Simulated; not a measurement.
The input (input.yaml):

```yaml
crystal:
  periodic: [false, false, false]
  atoms:
    - { symbol: B, position_ang: [0.110523, 0.081015, 0.134131] }
    - { symbol: O, position_ang: [-0.004089, -0.075639, 1.614863] }
    - { symbol: H, position_ang: [-0.941662, -0.222006, 1.856154] }
    - { symbol: Cl, position_ang: [1.621191, -0.528896, -0.539348] }
    - { symbol: H, position_ang: [-0.910583, 0.051988, -0.512798] }
    - { symbol: Br, position_ang: [0.363306, 2.474778, 0.596841] }
    - { symbol: H, position_ang: [0.183013, 1.19276, 1.654956] }
basis:
  gaussian: { orbitals: def2-SVP }
hamiltonian:
  xc: pbe
md:
  timestep: 0.5
  n_steps: 200
  ensemble: nve
  temperature: 100.0
  initial_velocities: maxwell_boltzmann
  seed: 3020
```

Command:

```bash
$ dft run input.yaml --threads 2 --pin off --max-ram 3072MiB --backend cpu --events-out ev --progress --plain --runs-dir out
```

Hardware: 2 threads of Arm Neoverse V1, on a shared host.

Problem. Roughly how long does this run take, and how much memory?

Solution. 4.9 min, with a peak of 0.13 GiB, for 201 ionic steps.
